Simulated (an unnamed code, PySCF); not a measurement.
Energy difference R1 → P1, each structure at its B3LYP-D3(BJ)/def2-TZVP stationary point, reached from a drawn start; harmonic modes at that level show minima.
R1, H8O2Si2 (SMILES O.[SiH3]O[SiH3]) (charge 0, multiplicity 1):
| atom | x (Å) | y (Å) | z (Å) |
|---|---|---|---|
| Si | 1.4997 | 0.5714 | 0.2442 |
| O | -0.1126 | 0.2232 | 0.1233 |
| Si | -1.5730 | 0.9870 | 0.0379 |
| H | 2.1022 | 0.6260 | -1.1032 |
| H | 1.6603 | 1.8830 | 0.9152 |
| H | 2.1363 | -0.4881 | 1.0512 |
| H | -2.6176 | -0.0257 | 0.2909 |
| H | -1.7570 | 1.5823 | -1.3040 |
| H | -1.6360 | 2.0544 | 1.0623 |
| O | 0.1677 | -2.5648 | -0.8116 |
| H | 0.2429 | -3.1406 | -0.0443 |
| H | -0.1129 | -1.7081 | -0.4621 |
P1, H8O2Si2 (SMILES O[SiH3].O[SiH3]) (charge 0, multiplicity 1):
```xyz
12

Si    -1.684     0.043    -0.163
O     -3.279    -0.394    -0.033
H     -1.233    -0.076    -1.572
H     -1.633     1.438     0.300
H     -0.841    -0.840     0.679
H     -3.528    -1.289    -0.273
Si     2.207    -0.002     0.492
O      1.161     0.930    -0.393
H      2.149    -1.424     0.078
H      3.604     0.473     0.332
H      1.778     0.138     1.895
H      1.299     1.002    -1.341
```

P less R. No zero-point or thermal terms. One arrangement of each flexible species, with no search for the lowest. No counterpoise correction.

Correlated levels freeze the cores.

Programs: unnamed code (Gaussian orbitals); PySCF for the D3/D4 terms. All values are computed, each at the level named.

```tsv
level	reaction energy (kcal/mol)
BLYP-D3(BJ)/def2-TZVPPD	5.72
r2SCAN-D4/def2-TZVPPD	4.99
B97M-V/def2-TZVPPD	4.54
B3LYP/def2-TZVPPD	5.45
B3LYP-D4/def2-TZVPPD	5.91
B2PLYP-D3(BJ)/def2-TZVPPD	5.93
MP2/aug-cc-pV(T+d)Z	5.97
CCSD(T)/aug-cc-pV(D+d)Z	4.96
CCSD(T)/aug-cc-pV(T+d)Z	?
```

Question: Some entries are withheld; supply them.

Answer: 
- CCSD(T)/aug-cc-pV(T+d)Z, reaction energy (kcal/mol): 5.88

The unnamed code is an electronic-structure program.
